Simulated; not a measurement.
A geometry optimisation was started from the structure below. [H3O2]+ (intended: SMILES O[OH2+]), flat 2D drawing taken as the geometry.

```xyz
5

O     -0.7402    -0.6234     0.0000
O      0.4874     0.0854     0.0000
H     -1.5905    -0.1325     0.0000
H      1.3559    -0.4160     0.0000
H      0.4874     1.0866     0.0000
```
Charge +1, spin multiplicity 1.

Method: frozen-core MP2/def2-TZVP, restricted.

After 7 energy evaluations the energy has fallen by 8.96 kcal/mol and the intended bonds are there. The end point (Cs): saddle of order 2, 910i, 491i cm⁻¹. The lowest imaginary mode moves mainly H5, H4. The symmetry of the start probably held the run here.
Followed downhill from there, the structure relaxes by a further 14.8 kcal/mol and now the bonds are those of the previous point (now against before: sorted bond angles differing by up to 18°; H–O–O–H torsions 122° against 0/180°). The end point (Cs): minimum.

Final geometry:
```xyz
5

O     -0.7597    -0.4035     0.4061
O      0.4095     0.2238    -0.1514
H     -1.3645    -0.3594    -0.3670
H      1.1258    -0.4542    -0.0566
H      0.5890     0.9934     0.4464
```

Bonds are judged by distance (1.2 times the sum of covalent radii, 1.32 for bridging hydrogen, 1.5 where pieces are held stiffly; atoms across a flat four-ring of two O, N, S or halogen bridges, and doubly bridged s-block atoms, are not joined).

The first relaxation and Hessian took about 40 core-seconds (a rough figure).
